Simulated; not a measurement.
Values are calculated unless marked as measured or tabulated.
Task: All-electron atom: neutral meitnerium in [Rn] 5f14 6d7 7s1 7d1 (a chosen configuration; the ground configuration is not known). Code: a radial shooting solver on a logarithmic mesh with Libxc functionals. Model: Dirac Kohn-Sham, PBEsol, spin-unpolarised, spherical densities, finite nucleus; open shells fill j = l - 1/2 first; Fermi nuclear charge, rms radius 6.02 fm (estimated from 0.836 A^(1/3) + 0.57 fm).

Spin-orbit splittings of the eigenvalues, e(l+1/2) - e(l-1/2), with zeta = 2 splitting/(2l+1) and mean radii in bohr:

shell  occ.  splitting (eV)  zeta (eV)  <r> j=l-1/2  <r> j=l+1/2
2p        6            9291       6194      0.03320      0.04605
3p        6            2232       1488       0.1039       0.1268
3d       10           394.7      157.9       0.1082       0.1145
4p        6               ?          ?       0.2364       0.2787
4d       10           104.5      41.80       0.2704       0.2818
4f       14           30.38      8.681       0.2615       0.2669
5p        6           175.9      117.3       0.4883       0.5731
5d       10           25.29      10.11       0.6109       0.6373
5f       14           4.914      1.404       0.7684       0.7881
6p        6           33.41      22.27        1.082        1.329
6d        7           2.305     0.9219        1.841        1.988
7p        0           2.688      1.792        3.193        4.267
7d        1         0.02544    0.01018        10.53        10.80

Estimate the 4p splitting.

Result: 628.6 eV (zeta = 419.1 eV).

The calculation behind this needed 0.32 s of wall time on one thread (processor not recorded).
